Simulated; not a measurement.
Someone proposes this structure and relaxes it. C2H9NSi (intended: SMILES C[C@H](N)[SiH3]), all coordinates scaled by 1.40.

```xyz
13

C     -1.4037    -1.4861    -0.1483
C     -0.1493     0.0873     0.5812
N     -1.0986     1.8910     0.3984
Si     2.1071     0.1321    -0.7731
H     -1.7716    -1.2451    -1.6409
H     -2.7154    -1.5485     0.6844
H     -0.6819    -2.8576    -0.0157
H      0.1858    -0.1818     2.0786
H     -0.2466     2.9209     0.9972
H     -2.3141     1.8561     1.2149
H      1.7079     0.4844    -2.7617
H      3.3172     1.6274    -0.0403
H      3.0631    -1.6802    -0.5746
```
Charge 0, spin multiplicity 1.

**Question.** Where does a relaxation with B3LYP (VWN5)-D3(BJ)/def2-TZVP, restricted take it?

**Answer.** After 17 energy evaluations the energy has fallen by 468.5 kcal/mol and the intended bonds are there. Against the start: All twelve bonds are newly counted, among them C1–C2 (2.14 → 1.53 Å), C1–H5 (1.56 → 1.09 Å), C1–H6 (1.55 → 1.10 Å), C1–H7 (1.56 → 1.09 Å), C2–N3 (2.05 → 1.47 Å), C2–Si4 (2.63 → 1.90 Å), C2–H8 (1.56 → 1.10 Å), N3–H9 (1.46 → 1.01 Å). The end point (C1): minimum.

Final geometry:
```xyz
13

C     -1.0337    -1.0448    -0.1082
C     -0.0941     0.0296     0.4374
N     -0.7495     1.3437     0.3390
Si     1.5193     0.0993    -0.5548
H     -1.3006    -0.8355    -1.1460
H     -1.9605    -1.0790     0.4741
H     -0.5777    -2.0356    -0.0582
H      0.1619    -0.2422     1.4748
H     -0.1876     2.0715     0.7647
H     -1.6452     1.3356     0.8173
H      1.2298     0.2238    -2.0025
H      2.3255     1.2679    -0.1175
H      2.3122    -1.1344    -0.3200
```

Another start of this set ends 43.5 kcal/mol lower at this level (C[SiH](C)N; Cs). Bonds are judged by distance (1.2 times the sum of covalent radii, 1.32 for bridging hydrogen, 1.5 where pieces are held stiffly; atoms across a flat four-ring of two O, N, S or halogen bridges, and doubly bridged s-block atoms, are not joined).
